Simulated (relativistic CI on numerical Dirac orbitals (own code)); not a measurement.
One change at a time: Fl LXXXIV

Base calculation: Dirac-Coulomb-Breit CI, separate exchange-only KLI orbitals for each configuration, a model potential for QED, unscaled Slater integrals.

Configuration list (outside the closed core [Ar] 3d10): 4s2 4p, 4s2 4d, 4s 4p2, 4s2 4f, 4p3, 4s 4p 4d, 4s 4p 4f, 4p 4d2, 4s 4d2, 4p 4f2, 4p2 4d, 4s 4d 4f, 4p2 4f, 4s2 5s, 4s 4f2, 4p 4d 4f. Levels of other configurations are missing.

Variants: (1) P86 correlation estimate; (2) Breit term removed. Shifts of the energy above 4s2 4p 2P°_1/2, in eV, for the lowest level and the first level of each name with at least 55 % of one term (blank where a level changes its place among those of its configuration and J or its character, or is not in the variant):

```tsv
Level	Base	Δ(1)	Δ(2)
4s2 4p 2P°_1/2	0.00	0.00	0.00
4s2 4p 2P°_3/2	1074.18	0.00	+10.39
4s 4p2 4P_3/2	1261.79	+0.07	+3.29
4s 4p2 2D_5/2	1278.96	+0.07	+3.78
4s 4p2 2P_1/2	1303.07	+0.07	+3.35
4s2 4d 2D_3/2	1391.58	+0.19	+11.65
4s 4p 4d 4F°_3/2	1561.72	+0.27	+4.56
4s2 4d 2D_5/2	1576.18	+0.20	+14.65
4s2 4f 2F°_5/2	1890.31	-0.30	+16.05
4s2 4f 2F°_7/2	1951.82	-0.29	+17.91
4s 4p 4f 4G_5/2	2076.24	-0.20	+8.94
4s 4p2 4P_5/2	2345.00	+0.07	+13.98
4s 4p2 2S_1/2	2375.97	+0.07	+13.60
4s 4p2 2P_3/2	2381.46	+0.07	+13.87
4p3 2D°_5/2	2581.62	+0.13	+7.71
4p3 2P°_1/2	2597.15	+0.12	+7.03
4s 4p 4d 4P°_1/2	2653.51	+0.27	+15.03
4s 4p 4d 2D°_3/2	2684.71	+0.27	+15.40
4s 4p 4d 2P°_1/2	2694.64	+0.27	+14.99
4s 4p 4d 4F°_9/2	2820.55	+0.27	+18.49
4p2 4d 4D_1/2	2867.79	+0.32	+7.93
4p2 4d 2G_7/2	2874.92	+0.32	+8.83
```

At this charge energies of transitions that change n are usually good to better than 1 %, and those within a shell (Δn = 0) to a few per cent.

Ionisation energy from the two ground configurations alone: base 8201.23 eV; Breit term removed 8221.11 eV.

LS names give the leading component of a level, which can be under half, so a name can repeat, a term be missing and a line seem to break the LS rules.

Timing: 3 timed runs behind this took 0.39 to 0.49 s of wall time each, on one thread (processor not recorded).
